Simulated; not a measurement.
Results of a calculation; reference values are marked as such.
Correlation energies from several functionals, in hartree. Species: Ra+ [Rn] 7s1; Pd [Kr] 4d10; Cm+ [Rn] 5f7 7s2; S13+ [He] 2s1; Ar17+ 1s1. Level of theory: non-relativistic Kohn-Sham, PBE, spin-polarised, spherical densities, point nucleus (a radial shooting solver on a logarithmic mesh with Libxc functionals). Every spin shell is full or empty, so the densities are truly spherical. Functionals are evaluated on that one density, not self-consistently.

| functional | Ra+ | Pd | Cm+ | S13+ | Ar17+ |
|---|---|---|---|---|---|
| PW92 | -9.1478 | -4.3417 | -10.091 | -0.27692 | -0.058118 |
| PBEsol | -6.0452 | -2.7350 | -6.7100 | -0.076996 | -0.0086894 |
| P86 | -6.0784 | -2.7351 | -6.7472 | -0.11867 | -0.021356 |
| AM05 | -8.6323 | -4.0378 | -9.5430 | -0.24252 | -0.050672 |
| TPSS | -5.4012 | -2.4162 | -6.0098 | -0.056932 | 0 |
| revTPSS | -5.4459 | -2.4470 | -6.0572 | -0.059032 | 0 |
| B95 | -6.7369 | -2.9222 | -7.5208 | -0.099206 | 0 |
| Tao-Mo | -5.2874 | -2.3294 | -5.8963 | -0.041322 | 0 |

Run times: 5 timed runs behind this took 0.04 to 0.28 s of wall time each (median 0.19 s), on one thread (processor not recorded).
